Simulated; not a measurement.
The gradient vanishes at this geometry of ClH2Si (charge -1), reached from a start meant as [SiH2Cl]−, here in pieces H2Si + Cl (point group Cs).

```xyz
4

Si    -0.5159     0.0000    -0.3629
Cl    -0.2509     0.0000     2.5108
H     -0.2416     0.0000    -1.9656
H      1.0085     0.0000    -0.1823
```
Charge -1, spin multiplicity 1.

### Question
A frequency calculation with PBE-D3(BJ)/def2-TZVPD, restricted as run follows. What does it show?

### Answer
First-order saddle, 695i cm⁻¹. Vibrational wavenumbers (cm⁻¹): 695i, 127, 370, 985, 1573, 1968. The lowest imaginary mode moves mainly H3. Stepping along it and relaxing lowers the energy by 1.77 eV: it rearranges (formed Si1–Cl2), and the centre is pyramidal, angles summing to 281°, SMILES [SiH2-]Cl, and the point group is then Cs (minimum). The finite-difference Hessian keeps the D3 coordination weights fixed. At the first point: Which piece holds the charge is not read from the run.
